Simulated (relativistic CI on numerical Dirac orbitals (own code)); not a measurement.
Calculated at this level of theory: Dirac-Coulomb-Breit CI, KLI orbitals optimised for each configuration, model QED (radiative potential, 1s self-energy scaled to tabulated hydrogen-like ionisation energies), unscaled Slater integrals (own radial code, finite nucleus).

The strongest absorption lines from the ground level of an ion, among the configurations computed and to levels below about 1300 eV (vacuum wavelength in Å, gf): 16.266 (1.9), 16.310 (2.5), 16.346 (3.7), 16.952 (0.076), 18.605 (0.73), 32.954 (2.7), 33.459 (1.4), 35.675 (0.2).

**Question.** Which ion is it?
A. Fm⁶⁵⁺
B. Db⁷⁰⁺
C. Fm⁶³⁺
D. Fm⁶⁷⁺

**Answer.** A. Fm⁶⁵⁺ has 35 electrons and the ground level 4s²4p⁵ ²P°3/2; the strongest line goes to 4s²4p⁴4d ²D5/2. The pattern of lines fixes the number of electrons, and along that sequence the line energies rise steadily with the charge (about as its square where n changes within one kind of shell, about linearly where n is kept but much faster in heavy ions where fine structure, which grows about as Z⁴, sets the gap, and irregularly where shells cross), which fixes Z. Configurations outside the model, such as inner-shell arrays, can give stronger lines. At this charge energies of transitions that change n are usually good to better than 1 %, and those within a shell (Δn = 0) to a few per cent.

LS names give the leading component of a level, which can be under half, so a name can repeat, a term be missing and a line seem to break the LS rules.

The run behind this needed 1.2 s of wall time on one thread of Intel Xeon 6975P-C (Granite Rapids). The host was shared with other jobs.
